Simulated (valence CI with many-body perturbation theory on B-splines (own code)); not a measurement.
**Valence orbitals of Db²³⁺**

Level of theory: valence CI with perturbative core correlation (CI+MBPT): four valence electrons over a frozen Dirac-Fock core [Xe] 4f14 5d10, a basis of 8 s, 8 p, 9 d, 9 f, 6 g, 3 h, 2 i functions for each j, with the one-electron correlation potential Σ1, the two-electron term Σ2, the three-electron term Σ3, Breit, model QED; selected CI, second order for the rest (own B-spline code, finite nucleus).

No measured levels were compared; by estimate terms of the open shell hold to a few per cent of their energy, and close levels can change places; configurations with another count of f electrons can be misplaced by thousands of cm⁻¹. Core correlation moves these levels by up to 19000 cm⁻¹, and in measured spectra 5 to 20 % of such shifts remained as error; rates that hang on mixing are uncertain with them. The start configuration was taken from a lighter ion of the sequence.

These are the spectroscopic orbitals of the CI (the correlating ones are not listed), shaped by the core and the other valence electrons. h is the expectation value of the core's Dirac-Fock operator, without the valence repulsion; Σ1 is computed up to l = 3 at one energy for each symmetry, that of its lowest orbital but kept below the first core excitation, so for empty shells it is not the orbital's own correlation shift; Breit and QED include the response of the core.

```csv
Orbital,h (hartree),Σ1 (cm⁻¹),Breit (cm⁻¹),QED (cm⁻¹),⟨r⟩ (bohr)
6s1/2,-23.112,-25720,4391,3806,0.9277
7s1/2,-14.516,-8373,2175,1848,1.473
8s1/2,-10.015,-3945,1171,1009,2.153
6p1/2,-21.577,-26113,6796,592,0.9614
7p1/2,-13.72,-8427,3305,285,1.534
8p1/2,-9.5524,-4076,1814,161,2.229
6p3/2,-19.589,-22792,2663,645,1.066
7p3/2,-12.727,-7891,1378,332,1.658
8p3/2,-8.9746,-3905,956,193,2.377
6d3/2,-17.281,-16851,1928,-184,1.149
7d3/2,-11.481,-6730,1038,-94.8,1.781
8d3/2,-8.2248,-3571,627,-56.3,2.536
6d5/2,-16.938,-15331,1127,-52.9,1.175
7d5/2,-11.299,-6293,618,-26.1,1.812
8d5/2,-8.1153,-3376,390,-15.2,2.572
5f5/2,-23.145,-23589,388,-598,0.7024
6f5/2,-14.147,-10420,323,-208,1.305
5f7/2,-22.946,-22415,-667,-441,0.7117
6f7/2,-14.055,-10288,-85.7,-148,1.315
5g7/2,-16.599,,-961,-216,0.8332
5g9/2,-16.585,,-1263,-188,0.8358
```

Among the shells of the start configuration 5f2 6s2, Σ1 is largest in size for 6s1/2, where it is 0.51 % of h.

Lowest root of each symmetry, sizes in configuration state functions:

```csv
J,Parity,Roots,Reference,Variational,Second order,Change by selected CI (cm⁻¹),Change by second order (cm⁻¹)
0,even,3,29,10732,154844,-12768,-12
1,even,2,51,20564,336183,-11866,-29
2,even,4,91,30455,705763,-10443,-24
3,even,2,86,30820,688442,-10031,-44
4,even,5,96,33194,909412,-9570,-36
5,even,2,72,29384,605879,-9469,-41
6,even,3,60,32900,625110,-10036,-35
0,odd,2,11,10840,132223,-9414,-11
1,odd,7,33,32197,413298,-8609,-15
2,odd,9,49,31367,631502,-9200,-39
3,odd,8,54,30540,691570,-9531,-78
4,odd,10,50,30383,738965,-6657,-82
5,odd,9,39,30695,733539,-7784,-77
6,odd,7,24,29397,668731,-6843,-59
7,odd,6,13,31227,717978,-7219,-41
8,odd,3,6,27971,440472,-7862,-21
9,odd,1,1,14995,293341,-8954,-25
```

Cost: the run behind this took 7.5 min of wall time on one thread of Arm Neoverse V1. The host was shared with other jobs, which can slow a run.
